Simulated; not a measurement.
An input meant for the cluster CaCl₂⁻ (charge -1, doublet).

```yaml
crystal:
  periodic: [true, true, true]
  atoms:
    - {symbol: Ca, position_ang: [0.250162, 0.678960, 0.278744]}
    - {symbol: Cl, position_ang: [0.485046, -1.354232, 1.784769]}
    - {symbol: Cl, position_ang: [-0.735208, 0.675272, -2.063523]}
basis:
  gaussian: {orbitals: cc-pVDZ}
total_charge: -1
magnetization: {spin_polarized: true, initial_magnetization: 1}
hamiltonian: {xc: {name: revPBE}}
scf: {omitted_lower_state_checks: [starts]}
output: {forces: true}
```

```sh
$ dft run in.yaml --threads 4 --pin off --events-out ev --progress --plain --max-ram 3916MiB
```

Predict how the program answers.

The program refused the input. The species is marked periodic without a cell.
```
Error: YAML parse error: error: line 2 column 3: crystal: missing field `lattice` (a structure is typed as `lattice` and `atoms`, a molecule's as `atoms` in Å alone, or read from a run's directory, `checkpoint`)
 --> <input>:2:3
1 | crystal:
2 |   periodic: [true, true, true]
3 |   atoms:
4 |     - {symbol: Ca, position_ang: [0.250162, 0.678960, 0.278744]}
```

The run behind this (3 atoms in its input) lasted 0.05 s of wall time on 4 threads of Arm Neoverse V2. The host was shared, and the program was a development build.
